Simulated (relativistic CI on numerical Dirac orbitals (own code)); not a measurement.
# What each ingredient does to the levels of Bh⁶¹⁺

Base calculation: Dirac-Coulomb-Breit CI, separate exchange-only KLI orbitals for each configuration, a model potential for QED, unscaled Slater integrals.

Configurations in the expansion (outside the closed core [Ar] 3d10): 4s2 4p6 4d10, 4s2 4p6 4d9 4f, 4s2 4p5 4d10 4f, 4s 4p6 4d10 4f, 4s2 4p6 4d9 5s, 4s2 4p6 4d9 5p, 4s2 4p6 4d9 5d, 4s2 4p5 4d10 5s, 4p6 4d10 4f2, 4p6 4d9 4f3, 4p5 4d10 4f3, 4p6 4d9 4f2 5s, 4p6 4d9 4f2 5p, 4p6 4d9 4f2 5d. Double excitations out of closed p, d and f shells are left out; levels of such configurations are missing from the list, as are those of other unlisted configurations, and high levels can miss mixing partners. These lack a partner that the ground configuration has and come out too high: 4s2 4p5 4d10 5s.

Variants: (1) valence Slater integrals scaled by 0.9; (2) QED terms removed; (3) one mean potential for all configurations. Shifts of the energy above 4s2 4p6 4d10 1S_0, in eV, for the lowest level and the first level of each name with at least 55 % of one term (blank where a level changes its place among those of its configuration and J or its character, or is not in the variant):

```
               Level     Base   Δ(1)   Δ(2)   Δ(3)
   4s2 4p6 4d10 1S_0     0.00   0.00   0.00   0.00
4s2 4p6 4d9 4f 3P°_0   351.70  +1.77  +0.29  -0.37
4s2 4p6 4d9 4f 3P°_1   358.13  +1.24  +0.29  -0.37
4s2 4p6 4d9 4f 3F°_3   369.98  -0.06  +0.29  -0.36
4s2 4p6 4d9 4f 3H°_6   396.89  +0.76  +0.18  -0.37
4s2 4p6 4d9 4f 3F°_4   405.78  -0.07  +0.18  -0.37
4s2 4p6 4d9 4f 3G°_5   408.71  -0.38  +0.18  -0.37
4s2 4p6 4d9 4f 3H°_4   480.20  +0.62  +0.07  -0.37
4s2 4p6 4d9 4f 3G°_3   492.92  -0.62  +0.07  -0.37
4s2 4p6 4d9 4f 1P°_1   533.99  -6.10  +0.09  -0.39
4s2 4p5 4d10 4f 3D_1   813.68  +1.06  +1.48  -0.63
4s2 4p5 4d10 4f 3D_2   822.87  +0.26  +1.48  -0.63
4s2 4p5 4d10 4f 3G_5   854.53  +0.50  +1.37  -0.64
4s2 4p5 4d10 4f 3F_4   865.74  -0.59  +1.37  -0.63
4s2 4p5 4d10 4f 1D_2   867.27  -0.85  +1.37  -0.64
 4s2 4p6 4d9 5s 3D_3  1122.72  +0.11  -2.61  -0.82
 4s2 4p6 4d9 5s 1D_2  1124.90  -0.11  -2.61  -0.81
 4s2 4p6 4d9 5s 3D_1  1242.06  +0.08  -2.83  -0.68
 4s2 4p6 4d9 5s 3D_2  1243.37  -0.06  -2.83  -0.67
4s2 4p6 4d9 5p 3F°_2  1345.73  +0.21  -0.83  -0.75
4s2 4p5 4d10 4f 3G_3  1477.48  +0.36  +1.61  -0.66
4s2 4p6 4d9 5p 3F°_4  1500.48  +0.16  -0.58  -0.68
```

At this charge energies of transitions that change n are usually good to better than 1 %, and those within a shell (Δn = 0) to a few per cent.

Ionisation energy from the two ground configurations alone: base 4215.92 eV. The NIST ASD value (theoretical) is 4216 eV.

LS names give the leading component of a level, which can be under half, so a name can repeat, a term be missing and a line seem to break the LS rules.

Run times: 4 timed runs behind this took 1.4 to 2.1 s of wall time each, on one thread of Arm Neoverse V2. The hosts were shared with other jobs.
